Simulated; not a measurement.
`C=C(C)CS` and `C=[C](C)[AlH2]` differ in one atom or group.

PBE0-D4/def2-TZVP geometries, multiplicity 1. Each molecule was computed in one conformer, which needn't be the lowest.

```csv
property,`C=C(C)CS`
LUMO energy (ωB97M-V/def2-TZVPP) / eV,2.07
size of the dipole moment (PBE/def2-TZVPP) / D,1.12
HOMO energy (B3LYP/def2-TZVPP) / eV,-6.62
HOMO–LUMO gap (PBE/def2-TZVPP) / eV,4.59
LUMO energy (PBE0/def2-TZVPP) / eV,-0.01
size of the dipole moment (B3LYP/def2-TZVPP) / D,1.14
```

Task: What does the change do to each property? (Estimate.)

Result: The calculation gave: 
| property | `C=[C](C)[AlH2]` | shift |
| --- | --- | --- |
| LUMO energy (ωB97M-V/def2-TZVPP) / eV | 0.11 | -1.96 |
| size of the dipole moment (PBE/def2-TZVPP) / D | 0.93 | -0.19 |
| HOMO energy (B3LYP/def2-TZVPP) / eV | -7.42 | -0.80 |
| HOMO–LUMO gap (PBE/def2-TZVPP) / eV | 4.18 | -0.41 |
| LUMO energy (PBE0/def2-TZVPP) / eV | -1.55 | -1.54 |
| size of the dipole moment (B3LYP/def2-TZVPP) / D | 0.86 | -0.28 |

With PBE0 the HOMO falls by 0.79 eV and the LUMO falls by 1.54 eV, so the gap narrows by about 0.75 eV. PBE moves the HOMO by -0.92 eV and ωB97M-V by -0.76 eV. Dipoles are sizes alone; their direction can turn.

B3LYP here is the variant with VWN-RPA as its local correlation; programs differ in this.

Positive LUMOs are unbound, so they and the gaps depend on the basis.

Wall times of runs on species here (11 to 13 atoms): PBE0-D4/def2-TZVPP single point (2 runs), 2.8 to 3 s each on 2 to 4 threads; B97M-V/def2-TZVPP single point, 11 s on 2 threads; PBE0-D4/def2-TZVP relaxation (2 runs), 23 to 25 s each on 2 to 4 threads; PBE0-D4/def2-TZVP vibrational analysis, 2.5 min on 2 threads. The processor was Arm Neoverse V2. The hosts were shared, and the program was a development build.
